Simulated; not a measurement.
Reactions of `[AlH2][CH2][CH2][GeH3]`.

Gas-phase electronic energies from the program, PBE0-D4/def2-TZVP geometries. CCSD(T)/CBS is the MP2 limit (def2-TZVPP, def2-QZVPP) plus CCSD(T) − MP2 in def2-TZVPP, frozen cores. This one scheme is used for every species. Double bonds are as drawn, so ΔE can hold a change between cis and trans. def2 core potentials past Kr. For Br, Ge, Se, Sn outer-core shells are correlated without core-valence functions, which leaves a few kJ/mol of doubt a bond. Scalar relativity is left out up to krypton. Each species was taken in one conformer, which may not be the lowest. Close contacts that the SMILES don't draw, and that count in the energies: Br···B 2.32 Å in `BCBr`; Al···F 2.07 Å in `CC(F)[BH][AlH2]`.

(1) Order these by ΔE at CCSD(T)/CBS, lowest first. (Estimate.)
A. `[AlH2][CH2][CH2][GeH3]` + `BCBr` → `B[CH2][GeH3]` + `[AlH2][CH2]CBr`
B. `[AlH2][CH2][CH2][GeH3]` + `N[SiH2]N` → `N[SiH2]N[CH2][AlH2]` + `[CH3][GeH3]`
C. `[AlH2][CH2][CH2][GeH3]` + `[CH3][SnH2][SiH3]` → `[CH3][SnH]([AlH2])[SiH3]` + `C[CH2][GeH3]`
D. `[AlH2][CH2][CH2][GeH3]` + `C/C=C/N` → `C/C=C\[NH][AlH2]` + `C[CH2][GeH3]`
E. `[AlH2][CH2][CH2][GeH3]` + `BC(C)F` → `CC(F)[BH][AlH2]` + `C[CH2][GeH3]`
F. `[AlH2][CH2][CH2][GeH3]` + `N=C[SeH]` → `[AlH2]/[N]=C\[SeH]` + `C[CH2][GeH3]`
G. `[AlH2][CH2][CH2][GeH3]` + CH₃NH₂ → `CN[CH2][GeH3]` + `[CH3][AlH2]`
H. `[AlH2][CH2][CH2][GeH3]` + `C=C(N)O` → `C=C(N)[O][GeH3]` + `C[CH2][AlH2]`

Largest T1 diagnostic: 0.013, for `[AlH2]/[N]=C\[SeH]`.

Answers

(1) D (-122.0 kJ/mol), F (-113.3 kJ/mol), C (-62.3 kJ/mol), H (-37.6 kJ/mol), A (-24.1 kJ/mol), E (-14.6 kJ/mol), G (+13.2 kJ/mol), B (+38.5 kJ/mol).

Wall times of runs on species here (6 to 14 atoms): PBE0-D4/def2-TZVPP single point (22 runs), 1 to 4.7 s each; MP2/def2-QZVPP single point (19 runs), 4.9 to 44 s each; PBE0-D4/def2-TZVP relaxation (22 runs), 4.3 to 60 s each; PBE0-D4/def2-TZVP vibrational analysis (16 runs), 25 s to 3.9 min each. They ran on 2 to 4 threads of various AMD EPYC, Arm Neoverse and Intel Xeon processors (where recorded). Some hosts were shared, so the times are rough. The program was a development build.
